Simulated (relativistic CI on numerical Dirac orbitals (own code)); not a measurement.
**Cf LXII: sensitivity of the levels to the model**

Base calculation: Dirac-Coulomb-Breit CI, orbitals from a KLI potential per configuration, QED by a radiative potential, unscaled Slater integrals.

Configurations in the expansion (outside the closed core [Ar] 3d10): 4s²4p⁶4d, 4s²4p⁶4f, 4s²4p⁵4d², 4s²4p⁵4d4f, 4s4p⁶4d², 4s4p⁶4d4f, 4s²4p⁶5s, 4s²4p⁶5p, 4p⁶4d³, 4p⁵4d⁴, 4p⁵4d³4f, 4s4p⁶4f², 4s4p⁵4f³, 4p⁶4f³. Double excitations out of closed p, d and f shells are left out; levels of such configurations are missing from the list, as are those of other unlisted configurations, and high levels can miss mixing partners.

The lowest level and the first level of each name with at least 55 % of one term (blank where a level has no safe partner in the second run):

```csv
Level,Base (eV),Shift (eV)
4s²4p⁶4d ²D3/2,0.000,0.000
4s²4p⁶4d ²D5/2,83.888,+1.432
4s²4p⁵4d² ⁴D°1/2,246.317,+1.002
4s²4p⁵4d² ⁴G°9/2,327.022,+2.712
4s²4p⁵4d² ²H°11/2,333.906,+3.010
4s²4p⁵4d² ²G°9/2,346.083,+2.735
4s²4p⁵4d² ²P°1/2,373.740,+2.346
4s²4p⁶4f ²F°7/2,399.135,+3.485
4s²4p⁶4f ²F°5/2,400.811,+2.511
4s²4p⁵4d² ⁴G°11/2,410.402,+4.241
4s²4p⁵4d4f ⁴G5/2,607.530,+3.313
4s²4p⁵4d4f ⁴D1/2,622.807,+3.254
```

At this charge energies of transitions that change n are usually good to better than 1 %, and those within a shell (Δn = 0) to a few per cent.

(1) One thing was changed in a second run, which moved the levels as shown. Which?
A. QED terms removed
B. configuration mixing switched off
C. P86 correlation estimate
D. Breit term removed

## Answers

(1) D. Breit term removed. The Breit term mainly narrows fine-structure intervals, so removing it widens them.

LS names give the leading component of a level, which can be under half, so a name can repeat, a term be missing and a line seem to break the LS rules.

Timing: of two timed runs behind this, the shorter needed 2.2 s of wall time and the longer 2.6 s, on one thread of Arm Neoverse N1. The hosts were shared with other jobs.
